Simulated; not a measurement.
Someone proposes this structure and relaxes it. C2H7NSi, drawn as [H]/N=C\[SiH2]C.

```xyz
11

Si     0.0053     0.5737    -0.2022
C     -1.2478    -0.6490     0.3921
N     -2.4937    -0.3475     0.4501
C      1.7040    -0.1985    -0.1544
H     -0.3135     0.9697    -1.5818
H     -0.0177     1.7595     0.6668
H     -0.9207    -1.6372     0.6961
H     -2.8367     0.5828     0.1684
H      1.7219    -1.0932    -0.8101
H      1.9451    -0.4973     0.8864
H      2.4539     0.5369    -0.5114
```
Charge 0, spin multiplicity 1.

Where does a relaxation with PBE/def2-TZVP, restricted take it?

After 8 energy evaluations the energy has fallen by 4.62 kcal/mol and the intended bonds are there. The end point (Cs): first-order saddle, 80i cm⁻¹. The lowest imaginary mode moves mainly H7, H8. The symmetry of the start probably held the run here.
Displaced along the imaginary mode, the structure relaxes by a further 0.92 kcal/mol and now the bonds are those of the previous point (now against before: another conformation, C–Si–C–N torsions 121° against 180°). The end point (C1): minimum.

Final geometry:
Distances (Å): Si1–C2 1.904, Si1–C4 1.883, Si1–H5 1.500, Si1–H6 1.500, C2–N3 1.283, C2–H7 1.107, N3–H8 1.035, C4–H9 1.099, C4–H10 1.100, C4–H11 1.100; angles (°): C2–Si1–C4 111.6, C2–Si1–H5 106.1, C2–Si1–H6 109.0, C4–Si1–H5 111.4, C4–Si1–H6 109.7, H5–Si1–H6 109.0, Si1–C2–N3 126.8, Si1–C2–H7 118.2, N3–C2–H7 115.1, C2–N3–H8 110.5, Si1–C4–H9 111.0, Si1–C4–H10 110.8, Si1–C4–H11 110.5, H9–C4–H10 108.2, H9–C4–H11 108.2, H10–C4–H11 107.9.

Another start of this set ends 13.8 kcal/mol lower at this level (C=C[SiH2]N; C1). Bonds are judged by distance (1.2 times the sum of covalent radii, 1.32 for bridging hydrogen, 1.5 where pieces are held stiffly; atoms across a flat four-ring of two O, N, S or halogen bridges, and doubly bridged s-block atoms, are not joined).
